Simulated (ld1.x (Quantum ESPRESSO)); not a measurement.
## francium (Fr): RRKJ pseudisation with LDA (PZ), scalar-relativistic reference atom.

Fr (Z = 87), norm-conserving RRKJ (Kleinman–Bylander form), made with ld1.x (Quantum ESPRESSO) 7.5 (LDA (PZ), scalar-relativistic). Core [Rn], reference 6d0 7s1 7p0. Waves: 7p (bound, empty): rc 3.80 bohr; 6d (bound, empty): rc 4.20 bohr; 5f channel at 0.1 Ry: rc 3.80 bohr; 7s (bound): rc 3.35 bohr. Local part: the s channel. Core correction: a·sin(br)/r model core inside 3.15 bohr.

Problem. Does the generator finish with these settings?

Solution. No. ld1.x (Quantum ESPRESSO) 7.5 stopped with "compute_chi: n is too large": the Bessel-function wave could not be built (negative determinant in compute_phi), and the routine for χ then failed on it.

Time and hardware: the run behind this lasted 0.77 s of wall time on one thread (processor not recorded).
